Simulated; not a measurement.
# Nudged elastic band run: ClFH6OW

input.yaml

```yaml
crystal:
  periodic: [false, false, false]
  atoms:
    - { symbol: W, position_ang: [0.064698, 0.27534, 0.200196] }
    - { symbol: F, position_ang: [-0.22829, -0.369713, 1.975197] }
    - { symbol: H, position_ang: [1.343636, -0.555056, -0.533886] }
    - { symbol: Cl, position_ang: [-0.330879, 2.311473, -0.845687] }
    - { symbol: H, position_ang: [-1.513621, -0.182748, -0.132952] }
    - { symbol: H, position_ang: [-0.301983, -1.320039, -0.120029] }
    - { symbol: H, position_ang: [-0.299272, -0.193542, -1.365037] }
    - { symbol: O, position_ang: [1.617635, 1.409327, 1.506626] }
    - { symbol: H, position_ang: [2.44979, 1.809518, 1.216102] }
    - { symbol: H, position_ang: [1.750187, 1.013138, 2.382171] }
basis:
  gaussian: { orbitals: def2-SVP }
hamiltonian:
  xc: b3lyp
  dispersion: d4
neb:
  order_check: false
  images: 5
  f_tol: 0.05
  max_iterations: 60
  final_atoms:
    - { symbol: W, position_ang: [0.17136742, 0.33452166, 0.07828853] }
    - { symbol: F, position_ang: [-0.31164764, 1.27897403, 2.34353879] }
    - { symbol: H, position_ang: [1.47861688, -0.25123016, -0.78268546] }
    - { symbol: Cl, position_ang: [-1.10417894, 2.15620914, -0.56120613] }
    - { symbol: H, position_ang: [-0.82589741, -0.82339236, 0.8078013] }
    - { symbol: H, position_ang: [0.01782102, -1.17021531, -0.64710076] }
    - { symbol: H, position_ang: [0.17763053, 0.2846358, -1.58661182] }
    - { symbol: O, position_ang: [1.69230654, 0.65229144, 1.24366617] }
    - { symbol: H, position_ang: [2.6140493, 0.51657086, 0.99277774] }
    - { symbol: H, position_ang: [0.6418333, 1.2193329, 2.39423261] }
  initial_path:
    images:
      - { positions_ang: [[0.064698, 0.27534, 0.200196], [-0.22829, -0.369713, 1.975197], [1.343636, -0.555056, -0.533886], [-0.330879, 2.311473, -0.845687], [-1.513621, -0.182748, -0.132952], [-0.301983, -1.320039, -0.120029], [-0.299272, -0.193542, -1.365037], [1.617635, 1.409327, 1.506626], [2.44979, 1.809518, 1.216102], [1.750187, 1.013138, 2.382171]] }
      - { positions_ang: [[0.03633765, 0.18157953, 0.14312919], [-0.12745479, -0.23294402, 2.05895404], [1.46175669, -0.37581486, -0.37083651], [-0.22283265, 2.33547248, -0.57118859], [-1.58866872, -0.1200154, -0.05439177], [-0.21138917, -1.45519895, -0.05807489], [-0.230962, -0.14313586, -1.47303413], [1.57490857, 1.45034214, 1.2172622], [2.37972015, 1.56829871, 1.19290404], [1.48048526, 0.98911423, 2.19797742]] }
      - { positions_ang: [[0.00797731, 0.08781907, 0.08606239], [-0.02661958, -0.09617503, 2.14271108], [1.57987739, -0.19657373, -0.20778702], [-0.11478629, 2.35947196, -0.29669018], [-1.66371644, -0.05728281, 0.02416846], [-0.12079534, -1.5903589, 0.00387923], [-0.162652, -0.09272973, -1.58103127], [1.53218215, 1.49135728, 0.92789841], [2.3096503, 1.32707942, 1.16970607], [1.21078351, 0.96509046, 2.01378384]] }
      - { positions_ang: [[-0.02038304, -0.0059414, 0.02899558], [0.07421563, 0.04059395, 2.22646812], [1.69799808, -0.01733259, -0.04473752], [-0.00673994, 2.38347144, -0.02219177], [-1.73876416, 0.00544979, 0.10272868], [-0.03020151, -1.72551884, 0.06583334], [-0.094342, -0.04232359, -1.6890284], [1.48945572, 1.53237242, 0.63853461], [2.23958044, 1.08586013, 1.14650811], [0.94108177, 0.9410667, 1.82959026]] }
      - { positions_ang: [[0.04353378, 0.10754628, 0.04542656], [-0.05440546, 0.45338731, 2.26549168], [1.62487101, -0.09529845, -0.29072017], [-0.37255294, 2.30771734, -0.20186322], [-1.43447524, -0.27083093, 0.33775289], [-0.014194, -1.54041767, -0.17181136], [-0.00368449, 0.06666288, -1.65488954], [1.55707266, 1.23901209, 0.84024513], [2.3644034, 0.89609704, 1.09526466], [0.84133228, 1.0338221, 2.01780438]] }
      - { positions_ang: [[0.1074506, 0.22103397, 0.06185755], [-0.18302655, 0.86618067, 2.30451523], [1.55174394, -0.1732643, -0.53670281], [-0.73836594, 2.23196324, -0.38153468], [-1.13018632, -0.54711165, 0.5727771], [0.00181351, -1.35531649, -0.40945606], [0.08697302, 0.17564934, -1.62075068], [1.6246896, 0.94565176, 1.04195565], [2.48922635, 0.70633395, 1.0440212], [0.74158279, 1.1265775, 2.20601849]] }
      - { positions_ang: [[0.17136742, 0.33452166, 0.07828853], [-0.31164764, 1.27897403, 2.34353879], [1.47861688, -0.25123016, -0.78268546], [-1.10417894, 2.15620914, -0.56120613], [-0.82589741, -0.82339236, 0.8078013], [0.01782102, -1.17021531, -0.64710076], [0.17763053, 0.2846358, -1.58661182], [1.69230654, 0.65229144, 1.24366617], [2.6140493, 0.51657086, 0.99277774], [0.6418333, 1.2193329, 2.39423261]] }
```

Launched with:

```bash
$ dft run input.yaml --threads 2 --pin off --max-ram 3072MiB --backend cpu --events-out ev --progress --plain --runs-dir out
```

Output, in part (warnings, iteration lines):

```
NEB end point (image 0): max|allowed force component| = 2.415e-2 eV/Å (the criterion of neb.relax_end_points is 1.000e-2)
NEB end point (image 6): max|allowed force component| = 1.277e-2 eV/Å (the criterion of neb.relax_end_points is 1.000e-2)
NEB iter   1: max|band force component| = 1.343e1 eV/Å  barrier→ = 10.1284 eV  barrier← = 9.8320 eV  Δτ_max = 0.2000 Å  (282 SCF iters)
NEB iter   2: max|band force component| = 5.054e0 eV/Å  barrier→ = 5.9826 eV  barrier← = 5.6862 eV  Δτ_max = 0.2000 Å  (214 SCF iters)
NEB iter   3: max|band force component| = 2.610e0 eV/Å  barrier→ = 3.8961 eV  barrier← = 3.5997 eV  Δτ_max = 0.2000 Å  (195 SCF iters)
NEB iter   4: max|band force component| = 1.632e0 eV/Å  barrier→ = 2.4203 eV  barrier← = 2.1240 eV  Δτ_max = 0.2000 Å  (184 SCF iters)
NEB iter   5: max|band force component| = 1.438e0 eV/Å  barrier→ = 1.7847 eV  barrier← = 1.4884 eV  Δτ_max = 0.2000 Å  (177 SCF iters)
NEB iter   6: max|band force component| = 1.806e0 eV/Å  barrier→ = 1.1890 eV  barrier← = 0.8927 eV  Δτ_max = 0.1008 Å  (181 SCF iters)
NEB iter   7: max|band force component| = 9.137e-1 eV/Å  barrier→ = 0.9648 eV  barrier← = 0.6685 eV  Δτ_max = 0.2000 Å  (171 SCF iters)
NEB iter   8: max|band force component| = 5.335e-1 eV/Å  barrier→ = 0.7977 eV  barrier← = 0.5014 eV  Δτ_max = 0.1951 Å  (176 SCF iters)
NEB iter   9: max|band force component| = 7.023e-1 eV/Å  barrier→ = 0.7109 eV  barrier← = 0.4145 eV  Δτ_max = 0.1019 Å  (177 SCF iters)
NEB iter  10: max|band force component| = 4.315e-1 eV/Å  barrier→ = 0.7427 eV  barrier← = 0.4464 eV  CI = image 3  Δτ_max = 0.0837 Å  (169 SCF iters)
NEB iter  11: max|band force component| = 3.172e-1 eV/Å  barrier→ = 0.6926 eV  barrier← = 0.3963 eV  CI = image 3  Δτ_max = 0.1008 Å  (172 SCF iters)
NEB iter  12: max|band force component| = 8.977e-1 eV/Å  barrier→ = 0.6565 eV  barrier← = 0.3602 eV  CI = image 3  Δτ_max = 0.0499 Å  (170 SCF iters)
NEB iter  13: max|band force component| = 3.547e-1 eV/Å  barrier→ = 0.6336 eV  barrier← = 0.3373 eV  CI = image 3  Δτ_max = 0.0501 Å  (173 SCF iters)
NEB iter  14: max|band force component| = 3.473e-1 eV/Å  barrier→ = 0.6105 eV  barrier← = 0.3141 eV  CI = image 3  Δτ_max = 0.0994 Å  (174 SCF iters)
NEB iter  15: max|band force component| = 3.220e-1 eV/Å  barrier→ = 0.5670 eV  barrier← = 0.2707 eV  CI = image 3  Δτ_max = 0.1973 Å  (172 SCF iters)
NEB iter  16: max|band force component| = 1.045e0 eV/Å  barrier→ = 0.5479 eV  barrier← = 0.2516 eV  CI = image 4  Δτ_max = 0.2000 Å  (171 SCF iters)
NEB iter  17: max|band force component| = 1.058e1 eV/Å  barrier→ = 1.7139 eV  barrier← = 1.4176 eV  CI = image 3  Δτ_max = 0.1006 Å  (171 SCF iters)
NEB iter  18: max|band force component| = 6.931e0 eV/Å  barrier→ = 1.0883 eV  barrier← = 0.7920 eV  CI = image 3  Δτ_max = 0.1990 Å  (167 SCF iters)
NEB iter  19: max|band force component| = 4.496e0 eV/Å  barrier→ = 0.7486 eV  barrier← = 0.4522 eV  CI = image 3  Δτ_max = 0.2000 Å  (174 SCF iters)
NEB iter  20: max|band force component| = 2.974e0 eV/Å  barrier→ = 0.6771 eV  barrier← = 0.3807 eV  CI = image 3  Δτ_max = 0.1996 Å  (172 SCF iters)
NEB iter  21: max|band force component| = 2.484e0 eV/Å  barrier→ = 0.6890 eV  barrier← = 0.3927 eV  CI = image 3  Δτ_max = 0.2000 Å  (177 SCF iters)
NEB iter  22: max|band force component| = 2.129e0 eV/Å  barrier→ = 0.7068 eV  barrier← = 0.4104 eV  CI = image 3  Δτ_max = 0.2000 Å  (171 SCF iters)
NEB iter  23: max|band force component| = 2.381e0 eV/Å  barrier→ = 0.7236 eV  barrier← = 0.4273 eV  CI = image 3  Δτ_max = 0.2000 Å  (169 SCF iters)
NEB iter  24: max|band force component| = 2.119e0 eV/Å  barrier→ = 0.7240 eV  barrier← = 0.4276 eV  CI = image 3  Δτ_max = 0.1963 Å  (169 SCF iters)
NEB iter  25: max|band force component| = 3.649e-1 eV/Å  barrier→ = 0.6705 eV  barrier← = 0.3741 eV  CI = image 3  Δτ_max = 0.1997 Å  (172 SCF iters)
NEB iter  26: max|band force component| = 3.467e-1 eV/Å  barrier→ = 0.6560 eV  barrier← = 0.3596 eV  CI = image 3  Δτ_max = 0.1004 Å  (175 SCF iters)
NEB iter  27: max|band force component| = 2.333e-1 eV/Å  barrier→ = 0.6475 eV  barrier← = 0.3512 eV  CI = image 3  Δτ_max = 0.1005 Å  (171 SCF iters)
NEB iter  28: max|band force component| = 2.803e-1 eV/Å  barrier→ = 0.6485 eV  barrier← = 0.3521 eV  CI = image 3  Δτ_max = 0.0503 Å  (170 SCF iters)
NEB iter  29: max|band force component| = 2.271e-1 eV/Å  barrier→ = 0.6497 eV  barrier← = 0.3534 eV  CI = image 3  Δτ_max = 0.0504 Å  (171 SCF iters)
NEB iter  30: max|band force component| = 4.920e-1 eV/Å  barrier→ = 0.6509 eV  barrier← = 0.3546 eV  CI = image 3  Δτ_max = 0.0251 Å  (170 SCF iters)
NEB iter  31: max|band force component| = 1.620e-1 eV/Å  barrier→ = 0.6503 eV  barrier← = 0.3540 eV  CI = image 3  Δτ_max = 0.0501 Å  (174 SCF iters)
NEB iter  32: max|band force component| = 1.896e-1 eV/Å  barrier→ = 0.6498 eV  barrier← = 0.3534 eV  CI = image 3  Δτ_max = 0.0501 Å  (173 SCF iters)
NEB iter  33: max|band force component| = 1.874e-1 eV/Å  barrier→ = 0.6467 eV  barrier← = 0.3504 eV  CI = image 3  Δτ_max = 0.0502 Å  (171 SCF iters)
NEB iter  34: max|band force component| = 1.515e-1 eV/Å  barrier→ = 0.6442 eV  barrier← = 0.3478 eV  CI = image 3  Δτ_max = 0.0501 Å  (173 SCF iters)
NEB iter  35: max|band force component| = 1.544e-1 eV/Å  barrier→ = 0.6423 eV  barrier← = 0.3460 eV  CI = image 3  Δτ_max = 0.0250 Å  (176 SCF iters)
NEB iter  36: max|band force component| = 1.050e-1 eV/Å  barrier→ = 0.6415 eV  barrier← = 0.3452 eV  CI = image 3  Δτ_max = 0.0251 Å  (174 SCF iters)
NEB iter  37: max|band force component| = 9.131e-2 eV/Å  barrier→ = 0.6412 eV  barrier← = 0.3449 eV  CI = image 3  Δτ_max = 0.0250 Å  (177 SCF iters)
NEB iter  38: max|band force component| = 1.413e-1 eV/Å  barrier→ = 0.6412 eV  barrier← = 0.3449 eV  CI = image 3  Δτ_max = 0.0125 Å  (172 SCF iters)
NEB iter  39: max|band force component| = 7.010e-2 eV/Å  barrier→ = 0.6414 eV  barrier← = 0.3450 eV  CI = image 3  Δτ_max = 0.0250 Å  (154 SCF iters)
NEB iter  40: max|band force component| = 5.868e-2 eV/Å  barrier→ = 0.6423 eV  barrier← = 0.3459 eV  CI = image 3  Δτ_max = 0.0250 Å  (170 SCF iters)
NEB iter  41: max|band force component| = 6.780e-2 eV/Å  barrier→ = 0.6441 eV  barrier← = 0.3477 eV  CI = image 3  Δτ_max = 0.0250 Å  (160 SCF iters)
NEB iter  42: max|band force component| = 8.493e-2 eV/Å  barrier→ = 0.6466 eV  barrier← = 0.3503 eV  CI = image 3  Δτ_max = 0.0501 Å  (170 SCF iters)
NEB iter  43: max|band force component| = 1.028e-1 eV/Å  barrier→ = 0.6541 eV  barrier← = 0.3577 eV  CI = image 3  Δτ_max = 0.0500 Å  (168 SCF iters)
NEB iter  44: max|band force component| = 1.603e-1 eV/Å  barrier→ = 0.6628 eV  barrier← = 0.3665 eV  CI = image 3  Δτ_max = 0.0251 Å  (165 SCF iters)
NEB iter  45: max|band force component| = 1.735e-1 eV/Å  barrier→ = 0.6657 eV  barrier← = 0.3693 eV  CI = image 3  Δτ_max = 0.0250 Å  (175 SCF iters)
NEB iter  46: max|band force component| = 1.762e-1 eV/Å  barrier→ = 0.6668 eV  barrier← = 0.3704 eV  CI = image 3  Δτ_max = 0.0503 Å  (165 SCF iters)
NEB iter  47: max|band force component| = 3.964e-1 eV/Å  barrier→ = 0.6805 eV  barrier← = 0.3841 eV  CI = image 3  Δτ_max = 0.0250 Å  (165 SCF iters)
NEB iter  48: max|band force component| = 3.857e-1 eV/Å  barrier→ = 0.6831 eV  barrier← = 0.3867 eV  CI = image 3  Δτ_max = 0.0498 Å  (163 SCF iters)
NEB iter  49: max|band force component| = 3.578e-1 eV/Å  barrier→ = 0.6931 eV  barrier← = 0.3968 eV  CI = image 3  Δτ_max = 0.0990 Å  (164 SCF iters)
NEB iter  50: max|band force component| = 3.369e-1 eV/Å  barrier→ = 0.7254 eV  barrier← = 0.4290 eV  CI = image 3  Δτ_max = 0.1907 Å  (165 SCF iters)
NEB iter  51: max|band force component| = 3.759e-1 eV/Å  barrier→ = 0.7104 eV  barrier← = 0.4140 eV  CI = image 3  Δτ_max = 0.1905 Å  (170 SCF iters)
NEB iter  52: max|band force component| = 4.203e-1 eV/Å  barrier→ = 0.7258 eV  barrier← = 0.4295 eV  CI = image 3  Δτ_max = 0.1936 Å  (172 SCF iters)
NEB iter  53: max|band force component| = 4.938e-1 eV/Å  barrier→ = 0.7557 eV  barrier← = 0.4593 eV  CI = image 3  Δτ_max = 0.1017 Å  (170 SCF iters)
NEB iter  54: max|band force component| = 3.383e-1 eV/Å  barrier→ = 0.7234 eV  barrier← = 0.4270 eV  CI = image 3  Δτ_max = 0.2000 Å  (171 SCF iters)
NEB iter  55: max|band force component| = 1.030e0 eV/Å  barrier→ = 0.6805 eV  barrier← = 0.3841 eV  CI = image 3  Δτ_max = 0.0996 Å  (168 SCF iters)
NEB iter  56: max|band force component| = 2.804e-1 eV/Å  barrier→ = 0.6921 eV  barrier← = 0.3957 eV  CI = image 3  Δτ_max = 0.1933 Å  (171 SCF iters)
NEB iter  57: max|band force component| = 2.930e-1 eV/Å  barrier→ = 0.6843 eV  barrier← = 0.3880 eV  CI = image 3  Δτ_max = 0.0992 Å  (172 SCF iters)
NEB iter  58: max|band force component| = 2.901e-1 eV/Å  barrier→ = 0.7082 eV  barrier← = 0.4119 eV  CI = image 3  Δτ_max = 0.1972 Å  (171 SCF iters)
NEB iter  59: max|band force component| = 7.344e-1 eV/Å  barrier→ = 0.7025 eV  barrier← = 0.4062 eV  CI = image 3  Δτ_max = 0.0997 Å  (170 SCF iters)
NEB iter  60: max|band force component| = 8.742e-1 eV/Å  barrier→ = 0.7619 eV  barrier← = 0.4655 eV  CI = image 3  Δτ_max = 0.0990 Å  (173 SCF iters)
Error: NEB band did not converge after 60 iterations: max|band force component| = 8.74e-1 eV/Å (threshold 5.0e-2); raise `neb.max_iterations` in a new run, which can start from the last band evaluated (`neb.initial_path`, with `crystal.atoms` and `neb.final_atoms` set to its first and last images), …
```

The run ended unconverged. The band didn't meet its force threshold, so its energies are provisional: the largest band force was still 0.87 eV/Å, and over the last iterations the top moved between 0.70 and 0.76 eV. Neighbouring images lie up to 2.0 Å apart, so the band is torn or far too coarse. The orbitals stay closed-shell, which can raise the energy where a bond breaks towards radicals; this wasn't checked here.

Final band (atoms are numbered from 1 in the order of the input):

```
image  path coordinate (Å)  energy (kcal/mol)  O8–H10 (Å)  F2–H10 (Å)
    0                 0.00                0.0        0.97        2.45
    1                 1.98                2.7        0.97        3.49
    2                 3.96                3.3        0.98        1.88
    3                 5.95               17.6        2.70        0.93
    4                 7.38               11.2        1.48        0.99
    5                 8.81               11.5        1.68        0.95
    6                10.24                6.8        1.66        0.96
```

The run took 17 min on 2 threads of Arm Neoverse V2, on a shared host, peak memory 0.26 GiB.
